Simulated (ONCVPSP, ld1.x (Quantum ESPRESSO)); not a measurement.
Pseudopotentials across the periodic table

Generated with ld1.x 7.5 (TM, RRKJ, ultrasoft, PAW), atompaw 4.2 or ONCVPSP 4.0.1. The cutoff is in Ry: for ld1.x and atompaw files where the sum of valence levels is converged to 10 mRy in a Bessel basis, for ONCV files where the hardest occupied wave has 1 mHa per electron of residual kinetic energy. The error is the largest all-electron minus pseudo excitation energy over each file’s own four to seven test configurations (ionisations up to +4, promotions, holes and added fractions of an electron), all of which were solved. The labels leave out finer settings (local radius, basis sizes, second energies), which also bear on the numbers. Spin-polarised tests are not counted. The rows are a selection from randomly drawn settings: files with unsolved tests, undetermined cutoffs or missed reference levels are left out.

A true bound ghost makes a file unfit for plane-wave use even where its test errors are small: the radial tests pick states by their node count and pass the ghost by.

| element | potential | cutoff (Ry) | largest error (meV) | bound ghosts |
| --- | --- | --- | --- | --- |
| Mg | ONCV, PBEsol, non-relativistic, rc 1.20/1.05 (sp), local smoothed, core correction yes, reference 2s2 2p6 3s2, qcut 12.1/10.8, projectors 2/2 | 105 | +305 | none |
| Mg | ONCV, PBE, scalar-relativistic, rc 1.45/1.05 (sp), local smoothed, core correction yes, reference 2s2 2p6 3s2, qcut 8.9/14.6, projectors 2/2 | 149 | +172 | none |
| Co | ONCV, LDA (Perdew-Zunger), scalar-relativistic, rc 2.20/0.90/0.80 (spd), local smoothed, core correction yes, reference 3p6 3d7 4s1.5, qcut 3.1/8.7/14.2, projectors 3/1/2 | 293 | -32 | s |
| Mo | ONCV, PBE, fully relativistic, rc 2.05/1.95/1.65 (spd), local smoothed, core correction yes, reference 4s2 4p6 4d5 5s1, qcut 6.5/7.8/6.3, projectors 2/1/3 | 34 | +13 | none |
| Ra | ONCV, PBE, scalar-relativistic, rc 2.75/2.60/2.95 (spd), local smoothed, core correction yes, reference 6s2 6p6 7s2, qcut 4.1/6.3/3.1, projectors 2/1/1 | 21 | -87 | none |
| No | ONCV, PBE, scalar-relativistic, rc 2.00/2.15/2.35/1.40 (spdf), local smoothed, core correction no, reference 5f14 6s2 6p6 7s1.5, qcut 4.6/6.8/4.2/13.9, projectors 2/1/2/3 | 139 | -173 | none |

Fill in the row for Rb: RRKJ, LDA (PZ), fully relativistic, rc 2.16/1.96/2.98 (spd), local d, core correction no, reference 4s2 4p6 4d0 5s0 5p0.

cutoff 35 Ry, largest error -26 meV, bound ghosts: none.

Fill in the row for Ga: ultrasoft, PBE, scalar-relativistic, rc 2.25/3.05 (sp), local smoothed, core correction no, reference 4s2 4p1.

cutoff 6 Ry, largest error +100 meV, bound ghosts: none.

Cost: 8 timed runs behind this needed 2.3 to 11 s of wall time each (median 5.7 s), on one thread (processor not recorded).
